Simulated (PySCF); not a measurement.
Labels have come off several samples. The candidates:

A. `CC[C@H]1C[Si@@H](F)C1`
B. `C(/[SiH2]C(C)C)=C/F`
C. SMILES C(/C(CC)=C/[SiH3])F
D. SMILES F[C@@H]1COCC12CC2

Spectrum 1. 1H NMR (300 MHz, computed): δ 6.08 (m, 1H), 5.18 (m, 2H), 4.22 (d, 3H), 2.02 (q, 2H), 1.15 (t, 3H). 13C{1H} NMR (computed): δ 169.2 (C), 113.3 (CH), 87.7 (CH2), 29.3 (CH2), 16.6 (CH3).

Spectrum 2. 1H NMR (300 MHz, computed): δ 4.86 (m, 1H), 4.69 (m, 1H), 4.23 (m, 1H), 4.05 (m, 1H), 3.66 (m, 1H), 1.16 (m, 1H), 0.82 (m, 1H), 0.80 (m, 1H), 0.42 (m, 1H). 13C{1H} NMR (computed): δ 102.4 (CH), 79.4 (CH2), 79.4 (CH2), 29.9 (C), 20.2 (CH2), 7.1 (CH2).

Spectrum 3. 1H NMR (300 MHz, computed): δ 5.63 (m, 1H), 1.94 (m, 2H), 1.69 (m, 1H), 1.45 (m, 2H), 1.44 (m, 2H), 0.98 (t, 3H). 13C{1H} NMR (computed): δ 38.5 (CH2), 31.5 (CH2), 30.4 (CH), 14.6 (CH3).

Spectrum 4. 1H NMR (300 MHz, computed): δ 7.33 (m, 1H), 5.09 (m, 1H), 4.21 (m, 2H), 1.50 (m, 1H), 1.15 (d, 6H). 13C{1H} NMR (computed): δ 170.2 (CH), 105.7 (CH), 21.2 (CH3), 16.8 (CH).

PySCF 2.14 calculation with coordinates at the GFN2-xTB level and shieldings: GIAO PBE0/pcSseg-1; averaged over atoms made equivalent by symmetry, fast rotation or ring inversion, non-relativistic, isolated molecule, a single conformation.

Scale: 1H (σ = 31.72 ppm) and 13C (σ = 186.93 ppm) against TMS (reference shieldings calculated alike). Splittings of carbon signals by F and P are missing where no couplings were computed. Where no couplings were computed, multiplicities follow the n + 1 count of equivalent neighbours, and m marks all less simple cases (inequivalent or close neighbours, rings, F or P nearby). Shifts are as computed. Against solution values, carbons near 30 ppm lie about +3 ppm off and those near 130 ppm about +5 ppm. Of 1309 compounds with measured shifts, 239 miss one by over three times the rms of a fit or turn the order of signals round; such compounds aren't used in these exercises.

Task: Match each spectrum to its structure.

Result: 1–C, 2–D, 3–A, 4–B.

- Spectrum 1 (C): 5 13C signals; δC 113.3 is an alkene CH; δC 87.7 is an allylic sp3 CH2 bonded to F.
- Spectrum 2 (D): 6 13C signals; δC 102.4 is an sp3 CH bonded to F; δC 79.4 is an sp3 CH2 bonded to O.
- Spectrum 3 (A): 4 13C signals; δC 38.5 is an sp3 CH2; δC 30.4 is an sp3 CH in a ring.
- Spectrum 4 (B): 4 13C signals; δC 105.7 is an alkene CH; δC 21.2 is a methyl carbon.

Time and hardware: 4 timed runs behind this (PBE0/pcSseg-1 NMR shielding; inputs of 17 to 18 atoms) took 46 to 63 s of wall time each, on one thread of Arm Neoverse N1. The hosts were shared with other jobs.
